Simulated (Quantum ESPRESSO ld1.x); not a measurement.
Q: Species: At36+. Configuration: [Kr] 4d10 4f3. Method: scalar-relativistic Kohn-Sham, LDA (Slater exchange, VWN5 correlation), spin-polarised, spherical densities, point nucleus; open shells are filled with parallel spins first; computed with ld1.x of Quantum ESPRESSO 7.5. Some entries of the table are withheld. Estimate them.

orbital,occ.,eigenvalue (hartree),r(max) (bohr)
1s down,1,-3574.95,0.0093
1s up,1,-3574.95,0.0093
2s up,1,-690.571,0.054
2s down,1,-690.562,0.054
2p up,3,-595.092,0.045
2p down,3,-595.084,0.045
3s up,1,-207.349,0.153
3s down,1,-207.183,0.153
3p up,3,-180.217,0.153
3p down,3,-180.047,0.153
3d up,5,-154.012,0.126
3d down,5,-153.878,0.126
4s up,1,-83.8351,0.333
4s down,1,-83.6088,0.333
4p up,3,-74.3314,0.350
4p down,3,-74.1185,0.350
4d up,5,-64.1699,0.350
4d down,5,-63.9588,0.350
4f up,3,-53.8627,0.293
4f down,0,-53.6189,0.293
5s up,0,-44.3616,0.632
5s down,0,-44.2572,0.632
5p up,0,-40.3965,0.668
5p down,0,-40.3019,0.668
5d up,0,-35.9555,0.696
5d down,0,-35.8671,0.696
5f up,0,(1),(2)
5f down,0,(3),(4)

A: 
(1) 5f up eigenvalue (hartree): -31.5470
(2) 5f up r(max) (bohr): 0.701
(3) 5f down eigenvalue (hartree): -31.4574
(4) 5f down r(max) (bohr): 0.701

The run behind this needed 1 s of wall time on one thread (processor not recorded).
